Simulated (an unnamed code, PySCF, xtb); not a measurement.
Pair of molecules: GeH4 (SMILES [GeH4]) (first 5 atoms) with H4OSi (SMILES O[SiH3]); geometry from B3LYP-D3(BJ)/def2-TZVP.
(charge 0, multiplicity 1):
| atom | x (Å) | y (Å) | z (Å) |
|---|---|---|---|
| Ge | 0.3934 | -0.3922 | 0.4431 |
| H | -0.9029 | -1.1927 | 0.6254 |
| H | 1.3711 | -0.7001 | 1.5841 |
| H | 0.0843 | 1.1101 | 0.4010 |
| H | 1.0438 | -0.8014 | -0.8926 |
| O | -0.9202 | 0.4425 | 3.2962 |
| Si | -0.1468 | 0.3268 | 4.7545 |
| H | -1.8222 | 0.7705 | 3.2751 |
| H | -0.0362 | 1.6504 | 5.4154 |
| H | 1.1962 | -0.2023 | 4.4523 |
| H | -0.8612 | -0.5915 | 5.6750 |

Interaction energies are E(AB) − E(A) − E(B) at the monomers' geometry in the complex; basis-set methods are counterpoise corrected.

Run with the unnamed code (Gaussian basis) for Hartree–Fock, density functionals and correlated methods; PySCF for the dispersion terms; xtb for the GFN methods. Values without a source in brackets are computed.

One of these levels gives 0.89 kcal/mol for the interaction energy. Name it.
(A) PBE0-D3(BJ)/def2-TZVPPD
(B) HF/def2-TZVPPD
(C) GFN2-xTB
(D) revPBE/def2-TZVPPD

D, revPBE/def2-TZVPPD. The others give -4.43 (GFN2-xTB), 0.22 (HF/def2-TZVPPD), -1.75 (PBE0-D3(BJ)/def2-TZVPPD)

The unnamed code is an electronic-structure program.
